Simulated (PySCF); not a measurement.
**How the electrostatic solvation energy scales with the dielectric constant**

System: Mg(OH)(SiH3) (H4MgOSi), singlet, at a GFN2-xTB geometry (such geometries of metal compounds can be far from the true shape). Level: B3LYP/6-31+G* (PySCF). Sums are taken with unrounded values, so a last digit can differ.

IEF-PCM at a fixed geometry gives E(solvent) - E(gas) = -9.52 kcal/mol in water (ε = 78.3553). Other solvents: 2-propanol (ε = 19.264), dichloromethane (ε = 8.93).

Q: Estimate the other solvents by scaling with f(ε) = (ε - 1)/(2ε + 1) (Onsager, for a dipole).

A: f = 0.4905 for water; each estimate is -9.52 × f(ε)/0.4905.
| solvent | f(ε) | estimate (kcal/mol) | IEF-PCM run (kcal/mol) |
|---|---|---|---|
| 2-propanol | 0.4621 | -8.97 | -8.89 |
| dichloromethane | 0.4205 | -8.16 | -7.99 |
The scaling leaves out higher multipoles, the cavity's shape and the solute's polarisation. Cavity and dispersion terms are in neither column.
